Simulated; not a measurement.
Reactions of C2H6Si (`C=C[SiH3]`).

Program: an electronic-structure code. Geometries: PBE0-D4/def2-TZVP. ΔE: electronic, gas phase. CCSD(T)/CBS is the MP2 limit (def2-TZVPP, def2-QZVPP) plus CCSD(T) − MP2 in def2-TZVPP, frozen cores. This one scheme is used for every species. DFT in def2-TZVPP. def2 core potentials past Kr. For Ge, Mg, Sn outer-core shells are correlated without core-valence functions, which leaves a few kJ/mol of doubt a bond. Scalar relativity is left out up to krypton. Each species was taken in one conformer, which may not be the lowest. Close contacts that the SMILES don't draw, and that count in the energies: O···B 1.68 Å in `BCO`.

```csv
reaction,CCSD(T)/CBS(def2) (kJ/mol)
`C=C[SiH3]` + `OC(F)[SiH2]S` → `C=C[SiH2]O` + `FC[SiH2]S`,-139
`C=C[SiH3]` + `FC[S][SnH3]` → `[SiH3][S][SnH3]` + `C=CCF`,?
`C=C[SiH3]` + `O[SiH2]O` → `O[SiH](O)[SiH3]` + `C=C`,?
`C=C[SiH3]` + `C[O][Mg][OH]` → `C[O][Mg][O][SiH3]` + `C=C`,-126
`C=C[SiH3]` + `C=C(N)S` → `C=CNC(=C)S` + SiH₄,35
`C=C[SiH3]` + `BCO` → `BCO[SiH3]` + `C=C`,-85
`C=C[SiH3]` + `F[SiH](F)[S][GeH3]` → `C=C[SiH2][S][GeH3]` + `F[SiH2]F`,?
`C=C[SiH3]` + `F[SiH2]N[SiH3]` → `F[SiH2]N([SiH3])[SiH3]` + `C=C`,-55
`C=C[SiH3]` + `O=C(S)O[SiH3]` → `C=C[SiH2]C(=O)S` + `O[SiH3]`,9
`C=C[SiH3]` + `C#CCO` → `C#CCOC=C` + SiH₄,47
```

(1) Fill in the missing values. (An estimate is asked.)

Largest T1 diagnostic: 0.016, for `C=C[SiH2]C(=O)S`.

Answers

(1) Computed: `C=C[SiH3]` + `FC[S][SnH3]` → `[SiH3][S][SnH3]` + `C=CCF`: -87.7 kJ/mol; `C=C[SiH3]` + `O[SiH2]O` → `O[SiH](O)[SiH3]` + `C=C`: +10.0 kJ/mol; `C=C[SiH3]` + `F[SiH](F)[S][GeH3]` → `C=C[SiH2][S][GeH3]` + `F[SiH2]F`: +1.2 kJ/mol.

Wall times of runs on species here (5 to 13 atoms): PBE0-D4/def2-TZVPP single point (27 runs), 0.45 to 5.5 s each on 2 to 4 threads, plus one NVIDIA H100 GPU for one of the runs; PBE0-D4/def2-TZVP vibrational analysis (23 runs), 4.1 s to 4 min each on 2 to 4 threads, plus one NVIDIA H100 GPU for 3 of the runs. They ran on various AMD EPYC, Arm Neoverse and Intel Xeon processors (where recorded). Some hosts and some GPUs were shared, so the times are rough. The program was a development build.
